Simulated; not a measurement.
Cm+, configuration [Rn] 5f5.5 6d0.5 7s1 7p2 (fractional occupations, a model configuration). Calculated with a radial shooting solver on a logarithmic mesh with Libxc functionals: non-relativistic Kohn-Sham, TPSS, spin-polarised, spherical densities, point nucleus; open shells are filled with parallel spins first (spin-orbit coupling, left out, can overturn this in heavy ions); meta-GGA in the generalised Kohn-Sham scheme; relativity is left out, which matters for an element this heavy.

Radial electron density D(r) = 4 pi r^2 rho(r):

r (bohr),D(r) (e/bohr),spin D(r)
0.001609,15.28,0.000367
0.001903,20.21,0.000485
0.002233,26.12,0.000625
0.002621,33.40,0.000797
0.003076,42.16,0.00100
0.003609,52.43,0.00124
0.004235,64.08,0.00151
0.00497,76.75,0.00179
0.005833,89.79,0.00207
0.006845,102.3,0.00232
0.008032,113.0,0.00253
0.009426,120.7,0.00267
0.01106,124.6,0.00277
0.01298,124.3,0.00289
0.01523,121.1,0.00316
0.01788,117.2,0.00380
0.02098,116.4,0.00500
0.02482,122.2,0.00697
0.02912,135.6,0.00927
0.03417,154.1,0.0114
0.0401,171.3,0.0126
0.04706,179.9,0.0134
0.05523,176.3,0.0178
0.06481,164.5,0.0356
0.07606,155.4,0.0845
0.08925,158.2,0.188
0.1047,170.3,0.372
0.1229,176.7,0.651
0.1442,164.0,1.02
0.1693,137.6,1.42
0.1986,119.3,1.72
0.2331,122.4,1.73
0.2735,133.1,1.29
0.3236,124.5,0.508
0.3797,92.74,-0.0131
0.4456,59.88,0.316
0.5229,44.99,1.73
0.6137,44.41,3.77
0.7202,42.78,5.56
0.8451,33.85,6.35
0.9918,23.10,6.02
1.164,16.04,4.95
1.366,12.41,3.48
1.603,9.474,2.05
1.881,6.247,1.02
2.207,3.465,0.611
2.59,1.879,0.709
3.04,1.375,1.01
3.567,1.237,1.15
4.22,0.9781,0.965
4.952,0.6026,0.601
5.811,0.2689,0.269
6.819,0.09099,0.0910
8.002,0.02300,0.0230
9.391,0.004020,0.00402
11.02,0.0004575,0.000458

D(r) has 5 maxima, at r = 0.0119, 0.0486, 0.121, 0.282, 0.644 bohr, and minima at 0.0200, 0.0798, 0.208, 0.562 bohr, inside which lie 1.90, 11.42, 30.93, 62.35 electrons.

Time and hardware: the run behind this took 0.26 s on one thread (processor not recorded).
